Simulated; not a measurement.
A set of 12 reactions (group exchange), with CCSD(T)/CBS values in kJ/mol:

```csv
reaction,ΔE
`[OH][Ge]([OH])([OH])[SiH3]` + CH₄ → `[CH3][Ge]([OH])([OH])[OH]` + SiH₄,13.8
`[CH3][SnH]([AlH2])[SiH3]` + BH₃ → `[BH2][SnH]([CH3])[SiH3]` + `[AlH3]`,52.8
`[OH][SbH][Br]` + `CC` → `C[CH2][SbH][OH]` + HBr,115.8
`[SiH3][B]1[O][GeH2]1` + CH₄ → `C[B]1[O][GeH2]1` + SiH₄,-11.3
`Cl[SiH]1O[SiH2]1` + SiH₄ → `[SiH3][SiH]1O[SiH2]1` + HCl,98.8
`[F][In]([F])[Br]` + `C=C(O)CO` → `O[CH2][In]([F])[F]` + `C=C(O)Br`,188.2
`[NH2][GeH]([OH])[CH2]F` + `CCl` → `[NH2][GeH]([OH])[CH2]Cl` + `CF`,-16.4
`BOCBS` + `OCS` → `SBS` + `BOCCO`,-97.8
`CO[CH2][AlH][F]` + CH₄ → `CO[CH2][AlH][CH3]` + H–F,196.0
`C=C[SiH2][SiH](O)O` + SiH₄ → `O[SiH](O)[SiH2][SiH3]` + `C=C`,-10.6
`CC[SiH2][TeH]` + `CC(C)C(C)C` → `C[SiH2][TeH]` + `CCC(C)C(C)C`,-5.6
`[NH2][GaH][SiH2][SiH3]` + `C[O][AlH2]` → `[AlH2][O]C[SiH2][SiH3]` + `[NH2][GaH2]`,48.4
```

Isolated molecules relaxed with PBE0-D4/def2-TZVP; ΔE leaves out vibrations. CBS: MP2 limit from def2 TZ/QZ plus the TZ coupled-cluster correction, frozen cores. This one scheme is used for every species. Functionals use def2-TZVPP. B3LYP here is the variant with VWN-RPA as its local correlation; programs differ in this. Elements past krypton have def2 core potentials. For Br, Ga, Ge, In, Sb, Sn, Te outer-core shells are correlated without core-valence functions, which leaves a few kJ/mol of doubt a bond. Scalar relativity is left out up to krypton. One conformer a species, not always the lowest.

**Question.** Give the mean, mean absolute and largest difference (level minus CCSD(T)/CBS, kJ/mol) for: PBE-D4, PBE0-D4, ωB97X-V, B2PLYP, PBE, r2SCAN, B3LYP, HF/def2-TZVPP, MP2/def2-TZVPP, SCS-MP2/def2-TZVPP, CCSD/def2-TZVPP, MP2/def2-QZVPP, SCS-MP2/def2-QZVPP, MP2/CBS(def2). (An estimate is asked.)

**Answer.** Computed: 
| level | mean | mean absolute | largest |
| --- | --- | --- | --- |
| PBE-D4 | -1.1 | 8.4 | -27.4 |
| PBE0-D4 | -0.1 | 4.8 | 9.2 |
| ωB97X-V | 0.6 | 2.7 | -5.4 |
| B2PLYP | 1.8 | 3.6 | 11.1 |
| PBE | -0.5 | 8.3 | -27.0 |
| r2SCAN | 1.0 | 4.2 | -12.0 |
| B3LYP | 2.9 | 5.4 | 16.7 |
| HF/def2-TZVPP | 7.1 | 12.1 | 47.6 |
| MP2/def2-TZVPP | -1.5 | 4.6 | 8.2 |
| SCS-MP2/def2-TZVPP | -0.3 | 4.5 | 9.1 |
| CCSD/def2-TZVPP | -1.0 | 2.6 | -6.8 |
| MP2/def2-QZVPP | -0.4 | 3.7 | 9.2 |
| SCS-MP2/def2-QZVPP | 0.7 | 3.8 | 10.0 |
| MP2/CBS(def2) | 0.3 | 3.4 | 9.7 |

The largest T1 diagnostic in the set is 0.016, for `[SiH3][B]1[O][GeH2]1` (customary mark 0.02).

CCSD(T)/CBS is a level of theory with its own doubt, and the functionals carry their triple-zeta basis error, so these figures describe this set and don't rank the functionals.

Wall-clock times of runs on species here (2 to 23 atoms): PBE-D4/def2-TZVPP single point (43 runs), 0.2 to 7.5 s each on 2 to 4 threads, plus one NVIDIA H100 GPU for 3 of the runs; CCSD(T)/def2-QZVPP single point (12 runs), 0.75 s to 4.8 min each on 2 to 4 threads, plus one NVIDIA H100 GPU for one of the runs; PBE0-D4/def2-TZVP relaxation (43 runs), 0.65 s to 1.7 min each on 2 to 4 threads, plus one NVIDIA H100 GPU for 6 of the runs; CCSD(T)/def2-TZVPP single point (43 runs), 0.25 s to 17 min each on 2 to 4 threads, plus one NVIDIA H100 GPU for 6 of the runs. They ran on various AMD EPYC, Arm Neoverse and Intel Xeon processors (where recorded). Some hosts and some GPUs were shared, so the times are rough. The program was a development build.
